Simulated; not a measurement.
An input meant for Ge3 (charge 0, triplet).

```yaml
crystal:
  periodic: [false, false, false]
  atoms:
    - {symbol: Ge, position_ang: [-0.378361, 0.571145, 1.499576]}
    - {symbol: Ge, position_ang: [-0.690323, -0.146028, -1.490030]}
    - {symbol: Ge, position_ang: [1.068684, -0.425118, -0.009546]}
basis:
  gaussian: {orbitals: def2-TZVPP, final_grid: {core_spheres: 1, valence_spheres: 1, degree: 5}}
magnetization: {spin_polarized: true, initial_magnetization: 2}
hamiltonian: {xc: {name: wB97M-V}}
output: {forces: true}
```

```sh
$ dft run in.yaml --threads 2 --pin off --events-out ev --progress --plain --max-ram 4352MiB
```

It prints (some lines left out):

```
Functional definition: wB97M-V
977 factors; integrals over basis functions are off by at most 7.9e-4 eV
184 factors; integrals over basis functions are off by at most 8.3e-5 eV
mean field evaluation 1: about -169542.8793 eV, gradient 1.3e1 eV
mean field evaluation 2: about -169543.1102 eV, gradient 1.1e1 eV
mean field evaluation 4: about -169543.3527 eV, gradient 6.7e-1 eV
mean field evaluation 8: about -169580.7672 eV, gradient 2.7e1 eV
mean field evaluation 16: about -169584.7020 eV, gradient 1.1e-2 eV
mean field evaluation 32: about -169584.4967 eV, gradient 2.3e0 eV
mean field -169584.70205296 eV, -6232.1228518068 hartree, gradient 4.7e-7 eV, S^2 2.008067; 4 other end points of the search recorded, 0 dependent functions left out
reference -169584.70205299 eV, -6232.1228518076 hartree; 49, 47 occupied and 95, 97 virtual orbitals, 977 factors
Total energy: -169584.70205299 eV, -6232.1228518076 hartree
Atom 0 at    -0.378361     0.571145     1.499576 Å, force     3.883080    -1.914291    -1.349419 eV/Å
Atom 1 at    -0.690323    -0.146028    -1.490030 Å, force     4.156906    -1.284051     1.277346 eV/Å
Atom 2 at     1.068684    -0.425118    -0.009546 Å, force    -8.039986     3.198342     0.072073 eV/Å
Dipole moment:    -0.186535     0.074203     0.001666 e Å
```

In this input the integration grid is far too coarse. The run converged. The result belongs to that input, not to the species as meant.

Timing: the run behind this (3 atoms in its input) took 60 s on 2 threads of Intel Xeon Platinum 8488C. The host was shared with other jobs. The program was a development build.
